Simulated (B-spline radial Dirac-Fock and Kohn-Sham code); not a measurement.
**How the binding energies of No⁺ add up**

System: nobelium as No⁺, [Rn] 5f13 7s1 7p1 (an excited configuration); nuclear rms radius 5.8989 fm (A = 259).

Level of theory: Dirac-Fock (average of configuration) total-energy differences with a finite nucleus, the Breit interaction including its frequency dependence, and self-energy and vacuum-polarisation corrections; a B-spline atomic structure program. No correlation. Energies are counted from the vacuum level. Subshells whose hole state is unreliable or did not converge are left out.

All terms are in eV, carry their sign (relaxation lowers the binding energy) and add up to the binding energy; ⟨r⟩ is the mean radius of the orbital in the initial state.

```
subshell  −ε (Koopmans)  relaxation    Gaunt  retardation  self-energy  vacuum polarisation  binding energy  ⟨r⟩ (bohr)
      1s       150405.0     -118.19  -768.32        74.91      -527.35               155.25        149221.3       0.012
      2s        29481.6      -71.67   -99.31         8.09       -93.11                27.00         29252.6       0.048
   2p1/2        28516.6      -78.40  -165.57        14.11       -13.66                 4.68         28277.7       0.038
   2p3/2        22024.6      -69.82   -98.17        24.89        -8.68                -0.74         21872.1       0.050
      3s         7783.0      -42.51   -20.72         1.80       -21.87                 6.44          7706.1       0.125
   3p1/2         7339.4      -44.44   -33.95         2.28        -3.83                 1.25          7260.7       0.117
   3p3/2         5790.6      -39.68   -19.57         5.23        -2.43                -0.24          5733.9       0.138
   3d3/2         5108.8      -43.85   -14.98         1.55         1.23                -0.27          5052.5       0.118
   3d5/2         4818.0      -42.39   -10.62         1.68         0.52                -0.24          4766.9       0.124
      4s         2156.1      -22.07    -5.10         0.45        -6.05                 1.80          2125.1       0.270
   4p1/2         1947.9      -22.38    -8.42         0.53        -0.95                 0.34          1917.1       0.267
   4p3/2         1519.1      -19.84    -4.35         1.32        -0.59                -0.08          1495.5       0.305
   4d3/2         1193.2      -20.38    -2.70         0.23         0.38                -0.09          1170.7       0.298
   4d5/2         1117.6      -19.67    -1.62         0.28         0.20                -0.08          1096.7       0.309
      5s          528.4      -10.41    -1.24         0.10        -1.63                 0.48           515.7       0.550
   5p1/2          439.5      -10.05    -1.99         0.11        -0.21                 0.08           427.5       0.566
   5p3/2          327.7       -8.42    -0.90         0.31        -0.12                -0.03           318.5       0.645
   5d3/2          195.9       -7.51    -0.38         0.03         0.11                -0.03           188.1       0.704
   5d5/2          178.9       -7.04    -0.15         0.04         0.07                -0.02           171.8       0.732
      5f          29.60       -4.53     0.17        -0.03         0.07                -0.01           25.26       1.014
   6p1/2          61.28       -2.41    -0.31         0.01        -0.03                 0.01           58.55       1.328
   6p3/2          41.82       -1.67    -0.10         0.04         0.00                -0.01           40.09       1.593
      7s          14.84       -0.22    -0.01         0.00        -0.04                 0.01           14.57       3.292
      7p           8.85       -0.06    -0.01         0.00         0.00                 0.00            8.79       4.742
```

For the deepest level, K (1s), the Breit terms make up -0.465 % of the binding energy, QED -0.249 % and orbital relaxation -0.079 %.

Spin-orbit splittings: 2p 6405.7 eV, 3p 1526.8 eV, 3d 285.6 eV, 4p 421.5 eV, 4d 73.98 eV, 5p 108.9 eV, 5d 16.29 eV.

Values without a named source are computed, but for edge energies of neutral atoms, which are taken from tables.
